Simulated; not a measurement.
Gas-phase electronic energies from the program, PBE0-D4/def2-TZVP geometries. CBS: MP2 limit from def2 TZ/QZ plus the TZ coupled-cluster correction, frozen cores. DFT in def2-TZVPP. B3LYP here is the variant with VWN-RPA as its local correlation; programs differ in this. Open shells (•) are unrestricted, without spin–orbit coupling. def2 core potentials past Kr. For Sn outer-core shells are correlated without core-valence functions, which leaves a few kJ/mol of doubt a bond. Each species was taken in one conformer, which may not be the lowest.

Consider the homolysis of the O–Sn bond: `C[O][SnH]([NH2])[O]C` → `C[O]`• + `C[O][SnH][NH2]`•.

```tsv
level	ΔE (kJ/mol)
B3LYP-D4	301.3
ωB97X-V	335.8
B2PLYP	319.7
r2SCAN	296.2
B3LYP	287.3
SCS-MP2/def2-TZVPP	368.7
CCSD/def2-TZVPP	332.4
CCSD(T)/def2-TZVPP	342.5
```

(1) What does CCSD(T)/CBS give? (Estimate.)

Largest T1 diagnostic among the species: 0.019.

## Answers

(1) Computed: +360.3 kJ/mol. The listed levels differ from it by -59.0, -24.5, -40.6, -64.1, -73.0, 8.4, -27.9, -17.8 kJ/mol.

In def2-TZVPP, CCSD(T) changes the Hartree–Fock value by +124.7 kJ/mol (the triples alone add +10.0 kJ/mol) and MP2 changes it by +162.9 kJ/mol; breaking electron pairs costs correlation energy, which Hartree–Fock lacks. From PBE to PBE0 (25 % exact exchange), in def2-TZVPP and without D4, ΔE moves by +9.8 kJ/mol.

CCSD(T)/CBS has its own doubt, a few kJ/mol and more with outer-core shells, so smaller differences from it don't rank the levels.

Wall times of runs on species here (5 to 15 atoms): PBE0-D4/def2-TZVPP single point (3 runs), 3.7 to 9 s each on 2 threads, plus one NVIDIA H100 GPU for one of the runs; PBE0-D4/def2-TZVP relaxation (3 runs), 30 to 36 s each on 2 threads, plus one NVIDIA H100 GPU for 2 of the runs. The processor was AMD EPYC 7R13 (where recorded). Some hosts and some GPUs were shared, and the program was a development build.
